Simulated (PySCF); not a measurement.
One of the candidates below gave these computed data.

All candidates are C8H7N.

* Dipole: 0.56 D [B3LYP/def2-SVPD]
* Polarisability: 125.8 au [B3LYP/def2-SVPD]
* UV, first state: lowest singlet excitation: 3.74 eV (332 nm, f = 0.003) [TDDFT B3LYP/def2-SVPD]
* UV, strongest line: among the 6 lowest singlet transitions: S2 at 4.22 eV (294 nm, f = 0.710) [TDDFT B3LYP/def2-SVPD]
* Rotational structure: rotational constants A, B, C: 6.025, 0.806, 0.711 GHz [PBE0-D3(BJ)/def2-SVP]

The electronic properties come from PySCF, for the isolated species, density fitting. Levels stand in brackets. Geometry: PBE0-D3(BJ)/def2-SVP, one conformer, isolated molecule.

Question: Which candidate is it?
A. `C=C=C=Cn1cccc1`
B. `Cc1cccc(C#N)c1`
C. `N#CC1=C[C@@H]2C=C[C@H]1C2`
D. `C#CC1=C(N=C)C=CC1`

Answer: A. It is `C=C=C=Cn1cccc1`. Numbering: `[CH2:1]=[C:2]=[C:3]=[CH:4][n:5]1[cH:6][cH:7][cH:8][cH:9]1`. Its formula, C8H7N, gives 6 degrees of unsaturation: 1 ring and 5 π bonds in the structure found (Kekulé form). S1 is mainly HOMO−1→LUMO (weight 0.93); the largest Löwdin shares of the orbital it empties are 0.27 on each of 2 atoms of one kind (aromatic CH next to a ring nitrogen), 0.16 on an aromatic CH carbon and 0.13 on an aromatic CH carbon, of the orbital it fills 0.21 on each of 2 atoms of one kind (outer carbon of cumulated double bonds), 0.15 on a central carbon of cumulated double bonds and 0.13 on a central carbon of cumulated double bonds. The optimised geometry has point group Cs and is an asymmetric top.

The others, at the same levels:
- `N#CC1=C[C@@H]2C=C[C@H]1C2` fails: its computed lowest singlet excitation is 4.34 eV (286 nm, f = 0.013) (against 3.74 eV), strongest line among the 6 lowest singlet transitions is S4 at 6.19 eV (200 nm, f = 0.084) (against S2 at 4.22 eV) and static isotropic polarisability is 90.0 au (against 125.8 au).
- `C#CC1=C(N=C)C=CC1` fails: its computed lowest singlet excitation is 3.50 eV (354 nm, f = 0.090) (against 3.74 eV), strongest line among the 6 lowest singlet transitions is S3 at 4.48 eV (277 nm, f = 0.098) (against S2 at 4.22 eV) and static isotropic polarisability is 106.7 au (against 125.8 au).
- `Cc1cccc(C#N)c1` fails: its computed lowest singlet excitation is 4.94 eV (251 nm, f = 0.017) (against 3.74 eV), static isotropic polarisability is 99.3 au (against 125.8 au) and rotational constant A is 3.308 GHz (against 6.025 GHz).

Each candidate is one conformer, not necessarily the lowest. Dipoles, sizes and rotational constants follow the conformer. The torsions of the flexible species, by atom-mapped SMILES:
- `[CH2:1]=[C:2]=[C:3]=[CH:4][n:5]1[cH:6][cH:7][cH:8][cH:9]1`: C3–C4–N5–C6 180°
- `[CH:1]#[C:2][C:3]1=[C:4]([N:5]=[CH2:6])[CH:7]=[CH:8][CH2:9]1`: C3–C4–N5–C6 48°

The conformers of `N#CC1=C[C@@H]2C=C[C@H]1C2` aren't listed.

Wall time of the runs with 16 atoms in the input: PBE0-D3(BJ)/def2-SVP geometry optimisation (2 runs), 34 to 95 s each; TDDFT B3LYP/def2-SVPD (4 runs), 48 s to 3.5 min each. They ran on one thread of Arm Neoverse N1 or Arm Neoverse V1 (where recorded). Each time covers all that its run computed. Some hosts were shared with other jobs, which can slow a run.
